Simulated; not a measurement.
Reactions of BF₂H₃OSi (`FB(F)O[SiH3]`).

Gas-phase electronic energies from the program, PBE0-D4/def2-TZVP geometries. CCSD(T)/CBS adds triple-zeta CCSD(T) − MP2 to the extrapolated MP2 energy (def2 sets, frozen cores). This one scheme is used for every species. DFT in def2-TZVPP. B3LYP here is the variant with VWN-RPA as its local correlation; programs differ in this. Elements past krypton have def2 core potentials. For In, Se, Te outer-core shells are correlated without core-valence functions, which leaves a few kJ/mol of doubt a bond. Scalar relativity is left out up to krypton. One conformer a species, not always the lowest.

```tsv
reaction	CCSD/CBS(def2) (kJ/mol)	B3LYP-D4 (kJ/mol)	B2PLYP (kJ/mol)	CCSD(T)/CBS(def2) (kJ/mol)
`FB(F)O[SiH3]` + H–F → boron trifluoride + silanol	-4	-7	-11	-4
`FB(F)O[SiH3]` + H₂Te → `[SiH3][TeH]` + `OB(F)F`	30	32	33	26
`FB(F)O[SiH3]` + `C[O][Al]([OH])[OH]` → `C[O][Al]([OH])[O][SiH3]` + `OB(F)F`	-22	-22	-22	-21
`FB(F)O[SiH3]` + dimethylamine → `CN(C)B(F)F` + silanol	9	8	9	7
`FB(F)O[SiH3]` + `N=C[SeH]` → `[SiH3]/N=C\[SeH]` + `OB(F)F`	46	38	42	42
`FB(F)O[SiH3]` + `[OH][In]([SH])[Cl]` → `[SiH3][O][In]([SH])[Cl]` + `OB(F)F`	-15	-11	-12	-15
`FB(F)O[SiH3]` + `C1CC1` → `FB(F)C1CC1` + silanol	104	106	106	101
`FB(F)O[SiH3]` + `OC[SiH](O)S` → `OCB(F)O[SiH3]` + `O[SiH](F)S`	-33	-28	-30	-31
```

Largest T1 diagnostic: 0.015, for `[OH][In]([SH])[Cl]`.

Wall-clock times of runs on species here: PBE0-D4/def2-TZVP vibrational analysis (15 runs), 1.2 s to 3.2 min each. They ran on 2 to 4 threads of various AMD EPYC, Arm Neoverse and Intel Xeon processors (where recorded), plus one NVIDIA H100 GPU for one of the runs. Some shared hosts and GPUs; development build.
